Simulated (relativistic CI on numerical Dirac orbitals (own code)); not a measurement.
A reference radial Dirac CI calculation of Sg¹⁹⁺ gave the lowest total energy -40493.37799 Ha in 12 SCF steps, from this input:

```
atom Sg  Z=106  charge=19  electrons=87
nucleus A=269  rms_radius_fm=5.9666
hamiltonian dirac-coulomb  breit=on  qed=on  c_scale=1
orbitals kli  potential=per-configuration
slater_scale 1
correlation none
mixing on
grid step=0.0125 r_max=13
scf mixing=0.4 start=green max_iterations=150 tolerance=2e-08 node_fill=0.05
configurations
  [Xe] 4f14 5d10 5f7 6s2
end
```

One setting was then changed, and the output read:

```
SCF 1: [Xe] 4f14 5d10 5f7 6s2
 iter      energy (Ha)   residual   last orbital (Ha)
    1    -40175.656149   7.65e+00    -29.14560
    2    -40525.547582   3.35e+00    -21.67075
    3    -40601.043616   5.02e-01    -16.82825
    4    -40602.589951   2.46e-01    -17.07088
    5    -40602.713506   6.45e-02    -16.72010
    6    -40602.756710   1.11e-02    -16.75432
    7    -40602.756221   1.01e-03    -16.74154
    8    -40602.756028   6.85e-04    -16.73999
    9    -40602.756164   8.34e-05    -16.74086
   10    -40602.756151   4.48e-06    -16.74076
   11    -40602.756150   1.13e-07    -16.74077
   12    -40602.756150   9.58e-09    -16.74077
orbital energies (Ha): 5s -36.3994  5p1/2 -32.9924  5p3/2 -27.5282  5d3/2 -22.4745  5d5/2 -21.6339  6s -16.7408  5f5/2 -15.6032  5f7/2 -15.4129
configuration averages (Ha): Dirac-Coulomb, Breit, QED
  5f7                         -40602.756150   64.002642   46.133184
levels: no., configuration, term, J, E (cm-1), weight
   1 5f7                    8S*  7/2              0.0  0.47
   2 5f7                    8S*  7/2          27692.1  0.19
   3 5f7                    6P*  5/2          44609.6  0.26
   4 5f7                    4H*  9/2          47547.9  0.23
   5 5f7                    6I*  7/2          49073.3  0.25
   6 5f7                    6I*  17/2         53567.8  0.36
   7 5f7                    6P*  3/2          54030.2  0.41
   8 5f7                    6I*  11/2         56853.5  0.38
   9 5f7                    6I*  13/2         59944.0  0.39
  10 5f7                    6I*  9/2          62120.0  0.22
  11 5f7                    6I*  15/2         63074.3  0.52
  12 5f7                    4D*  7/2          65766.3  0.26
  13 5f7                    4G*  5/2          69841.2  0.21
  14 5f7                    6G*  11/2         73274.7  0.29
lowest total energy -40493.378209 Ha
end: converged
```

(1) Which setting was changed?
A. grid step
B. speed of light
C. start potential
D. charge

Results:

(1) A. The grid step 0.008.
